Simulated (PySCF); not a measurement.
# Electric field gradients of AuCl3(NCMe) (CC#[N]->[Au]([Cl])([Cl])[Cl], C2H3AuCl3N)

Bonds: Au1-Cl2 2.313 Å, Au1-Cl3 2.252 Å, Au1-Cl4 2.313 Å, Au1-N5 2.029 Å, N5-C6 1.149 Å, C6-C7 1.444 Å. C7 carries H8, H9, H10.

Method: field gradients with picture change at PBE0/pcSseg-1 (x2c-TZVPall-2c with s functions decontracted on Au), 2c X2C, spin–orbit coupling included (SNSO), no solvent, finite nuclei, structure from PBE0-D3(BJ)/def2-SVP; PySCF 2.14.0.

Quadrupole moments (barn): 197Au 0.547, 35Cl -0.08165, 14N 0.02044. Density functionals give field gradients at transition metals only roughly, most of all for d10 centres.

**Question.** Give Vzz, the asymmetry η and eQq/h.

**Answer.** 
| nucleus | atoms | Vzz (au) | η | eQq/h (MHz) |
| --- | --- | --- | --- | --- |
| 197Au | Au1 | -0.781 | 0.29 | -100.4 |
| 35Cl | Cl2/Cl4 | 3.509 | 0.09 | -67.3 |
| 35Cl | Cl3 | 4.104 | 0.12 | -78.7 |
| 14N | N5 | -0.332 | 0.04 | -1.60 |

**Question.** Where would the pure NQR of 197Au at Au1 lie?

**Answer.** I = 3/2: ν = ½|eQq/h|(1 + η²/3)^½ = 51 MHz, an estimate for the free molecule; solids mostly lie some per cent lower.

**Question.** What do the heavy atoms' gradients become without picture change?

**Answer.** 
```json
{"atoms": "Au1", "with picture change": "-0.781", "without": "2.486"}
```

Vzz in au. Without picture change the untransformed operator acts on decoupled orbitals, whose amplitude near the nucleus is too large.

The PySCF run behind this (10 atoms in its input) took 14 min (wall time) on one thread of Arm Neoverse V2, with a peak memory of 1.9 GiB. The host was shared with other jobs, which can slow a run.
